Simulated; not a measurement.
Reactions of AlClH3In, SMILES `[AlH2][InH][Cl]`.

Gas-phase electronic energies from the program, PBE0-D4/def2-TZVP geometries. CBS: MP2 limit from def2 TZ/QZ plus the TZ coupled-cluster correction, frozen cores. This one scheme is used for every species. DFT in def2-TZVPP. def2 core potentials past Kr. For I, In outer-core shells are correlated without core-valence functions, which leaves a few kJ/mol of doubt a bond. Each species was taken in one conformer, which may not be the lowest.

```csv
reaction,PBE-D4 (kcal/mol),B2PLYP (kcal/mol),HF/CBS(def2) (kcal/mol),CCSD(T)/CBS(def2) (kcal/mol)
`[AlH2][InH][Cl]` + `F[C@H]1C[C@@H]1F` → `F[C@H]1C[C@@H]1[AlH2]` + `[F][InH][Cl]`,-21.2,-24.4,-22.6,-26.0
`[AlH2][InH][Cl]` + `NCN` → `NC[NH][AlH2]` + `[Cl][InH2]`,-9.0,-11.8,-11.9,-11.1
`[AlH2][InH][Cl]` + `N[Si](N)([SiH3])Cl` → `[Cl][InH][Cl]` + `N[Si](N)([AlH2])[SiH3]`,15.8,17.5,16.5,16.9
`[AlH2][InH][Cl]` + `C#C[SiH](F)CF` → `FC[SiH](F)[AlH2]` + `C#[C][InH][Cl]`,19.1,20.0,19.5,19.1
`[AlH2][InH][Cl]` + `C#CN=C=C` → `C=C=[N][AlH2]` + `C#[C][InH][Cl]`,-28.7,-38.1,-43.5,-39.6
`[AlH2][InH][Cl]` + `N[SiH2]F` → `F[SiH2][NH][AlH2]` + `[Cl][InH2]`,-9.7,-12.9,-14.2,-12.6
`[AlH2][InH][Cl]` + `CCN(C)C` → `CC[N](C)[InH][Cl]` + `[CH3][AlH2]`,-3.2,-5.4,-1.2,-7.1
`[AlH2][InH][Cl]` + HI → `[Cl][InH][I]` + `[AlH3]`,-18.2,-21.5,-26.4,-22.5
`[AlH2][InH][Cl]` + `CC(C)N` → `CC(C)[NH][InH][Cl]` + `[AlH3]`,11.5,9.4,11.5,7.2
`[AlH2][InH][Cl]` + `C=CNCF` → `C=[CH][InH][Cl]` + `FC[NH][AlH2]`,-11.4,-17.0,-16.7,-18.4
```

Largest T1 diagnostic: 0.015, for `C#CN=C=C`.

Wall-clock times of runs on species here (2 to 16 atoms): PBE-D4/def2-TZVPP single point (28 runs), 0.4 to 14 s each on 2 to 4 threads, plus one NVIDIA H100 GPU for 2 of the runs; PBE0-D4/def2-TZVP vibrational analysis (23 runs), 3.6 s to 3.4 min each on 2 to 4 threads, plus one NVIDIA H100 GPU for 2 of the runs. They ran on various AMD EPYC, Arm Neoverse and Intel Xeon processors (where recorded). Some hosts and some GPUs were shared, so the times are rough. The program was a development build.
